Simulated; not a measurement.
Program: an electronic-structure code.

Input:

```yaml
crystal:
  periodic: [false, false, false]
  atoms:
    - { symbol: B, position_ang: [-0.198391, -0.376518, -0.099432] }
    - { symbol: H, position_ang: [-0.255049, -1.113474, 0.868508] }
    - { symbol: "N", position_ang: [1.073205, 0.218975, -0.416826] }
    - { symbol: H, position_ang: [1.919308, -0.218783, -0.041782] }
    - { symbol: H, position_ang: [1.236639, 0.656224, -1.330737] }
    - { symbol: "N", position_ang: [-1.337911, -0.136448, -0.863624] }
    - { symbol: H, position_ang: [-2.254228, -0.469447, -0.563335] }
    - { symbol: H, position_ang: [-1.36805, 0.496084, -1.666547] }
    - { symbol: F, position_ang: [0.197072, 1.938807, 1.300794] }
    - { symbol: H, position_ang: [0.670504, 1.38848, 0.65338] }
basis:
  gaussian: { orbitals: def2-SVP }
hamiltonian:
  xc: lda
neb:
  order_check: false
  images: 7
  f_tol: 0.05
  max_iterations: 8
  spring: 50.0
  final_atoms:
    - { symbol: B, position_ang: [-0.04830941, 0.59180989, -0.57922732] }
    - { symbol: H, position_ang: [0.00522455, -0.1145391, 2.60607923] }
    - { symbol: "N", position_ang: [1.21866443, 0.11920971, -0.9690034] }
    - { symbol: H, position_ang: [1.3756312, -0.66117505, -1.6045212] }
    - { symbol: H, position_ang: [2.06766572, 0.54081459, -0.59256501] }
    - { symbol: "N", position_ang: [-1.2826176, 0.07716913, -1.01815848] }
    - { symbol: H, position_ang: [-1.38817627, -0.70793068, -1.65848923] }
    - { symbol: H, position_ang: [-2.1594555, 0.47305819, -0.67951569] }
    - { symbol: F, position_ang: [-0.08282948, 1.62948282, 0.28766338] }
    - { symbol: H, position_ang: [-0.02269864, 0.43600052, 2.04813672] }
  initial_path: idpp
  relax_end_points: true
```

Run as:

```bash
$ dft run input.yaml --threads 2 --pin off --max-ram 3072MiB --backend cpu --events-out ev --progress --plain --runs-dir out
```

Q: What happens when this is run?

A: The input was rejected before any iteration.

```
Error: invalid value for `basis.gaussian`: such a run doesn't read neb.relax_end_points; remove what it names
```

Cost: the LDA/def2-SVP path search behind this (10 atoms in its input) lasted 0.03 s of wall time on 2 threads of Intel Xeon Platinum 8375C (Ice Lake). The host was shared, so the time is rough. The program was a development build.
